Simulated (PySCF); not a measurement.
Structure problem from calculated spectra and properties.

Formula: C7H10SSi.

| Item | Value |
| --- | --- |
| Dipole | 1.09 D [PBE0/pcSseg-1] |
| 1H NMR | chemical shifts (computed TMS as zero) by class: 6.18 (1 H), 6.05 (1 H), 5.93 (1 H), 5.43 (1 H), 5.34 (1 H), 4.66 (3 H), 3.39 (2 H) ppm [GIAO PBE0/pcSseg-1] |
| NMR, other nuclei | isotropic shieldings of nuclei other than C and H, by class: 403 (1 Si), 603 (1 S) ppm [GIAO PBE0/pcSseg-1] |
| Rotational structure | rotational constants A, B, C: 4.723, 0.336, 0.319 GHz [GFN2-xTB] |
| 13C NMR | chemical shifts (computed TMS as zero) by class: 143.3 (1 C), 142.8 (1 C), 122.6 (1 C), 115.9 (1 C), 107.7 (1 C), 84.0 (1 C), 29.7 (1 C) ppm [GIAO PBE0/pcSseg-1] |

The electronic properties come from PySCF, for the isolated species, density fitting. Levels stand in brackets. Isolated species at its GFN2-xTB geometry (one conformer only). Each NMR value is the plain mean over a class of atoms that symmetry, rotation or inversion makes alike.

**Question.** Propose a structure and show how it fits.

**Answer.** Numbering: `[CH2:1]=[CH:2][CH2:3][C:4]#[C:5]/[CH:6]=[CH:7]\[S:8][SiH3:9]`. Its formula, C7H10SSi, gives 4 degrees of unsaturation: 0 rings and 4 π bonds in the structure found. 7 carbons fall into 7 classes; from least to most shielded: alkene CH carbon [C2] (143.3 ppm), alkene CH carbon [C7] (142.8 ppm), terminal =CH2 carbon [C1] (122.6 ppm), alkene CH carbon [C6] (115.9 ppm), alkyne carbon [C4] (107.7 ppm), alkyne carbon [C5] (84.0 ppm), allylic carbon [C3] (29.7 ppm). Hydrogen classes from least to most shielded: 1 H on an alkene CH carbon, C2 (6.18 ppm), 1 H on an alkene CH carbon, C7 (6.05 ppm), 1 H on an alkene CH carbon, C6 (5.93 ppm), 1 H on a terminal =CH2 carbon, C1 (5.43 ppm), 1 H on a terminal =CH2 carbon, C1 (5.34 ppm), 3 H on an SiH3 silicon, Si9 (4.66 ppm), 2 H on an allylic carbon, C3 (3.39 ppm). The other shieldings belong to: 403 ppm, SiH3 silicon [Si9]; 603 ppm, sulfur bonded to C and Si [S8]. The optimised geometry has point group C1 and is an asymmetric top. Structure: `C=CCC#C/C=C\S[SiH3]`. Computed isomers that give other values at the same levels: `C=CC1=CC(C)=CS[SiH2]1` (13C chemical shifts (computed TMS as zero) by class: 152.8 (1 C), 152.1 (1 C), 132.2 (1 C), 130.4 (1 C), 124.6 (1 C), 120.9 (1 C), 29.0 (1 C) ppm); `C=CCC#C/C=C/S[SiH3]` (13C chemical shifts (computed TMS as zero) by class: 145.0 (1 C), 143.3 (1 C), 122.5 (1 C), 117.7 (1 C), 98.7 (1 C), 86.3 (1 C), 29.5 (1 C) ppm); `C#C[C@H]1CCC=CS[SiH2]1` (13C chemical shifts (computed TMS as zero) by class: 137.8 (1 C), 130.9 (1 C), 89.0 (1 C), 76.1 (1 C), 34.5 (1 C), 33.4 (1 C), 16.0 (1 C) ppm). The assignments are read from this structure; whether some other isomer fits the data as well wasn't checked.

Conformer computed: `[CH2:1]=[CH:2][CH2:3][C:4]#[C:5]/[CH:6]=[CH:7]\[S:8][SiH3:9]`: C1–C2–C3–C4 -121°, C6–C7–S8–Si9 180°.

Cost: 4 timed runs behind this (PBE0/pcSseg-1 NMR shielding; inputs of 19 atoms) took 54 to 84 s of wall time each, on one thread of Arm Neoverse N1 or Arm Neoverse V2. The hosts were shared with other jobs.
